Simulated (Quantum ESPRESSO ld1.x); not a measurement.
Question: Species: the californium ion Cf69+. Configuration: [Ar] 3d10 4s1 (the NIST ground configuration). Method: scalar-relativistic Kohn-Sham, revPBE, spin-unpolarised, spherical densities, point nucleus; computed with ld1.x of Quantum ESPRESSO 7.5. Some entries of the table are withheld. Estimate them.

orbital,occ.,eigenvalue (hartree),<r^2> (bohr^2)
1s,2,-5163.49,0.0002168
2s,2,(1),(2)
2p,6,-942.297,0.002971
3s,2,-405.265,(3)
3p,6,-354.648,0.02156
3d,10,-317.408,0.01774
4s,1,-202.650,0.07516

Answer: 
(1) 2s eigenvalue (hartree): -1124.62
(2) 2s <r^2> (bohr^2): 0.003200
(3) 3s <r^2> (bohr^2): 0.01984

Timing: the run behind this took 0.87 s of wall time on one thread of Intel Xeon at 2.6 GHz. The host was shared, so the time is rough.
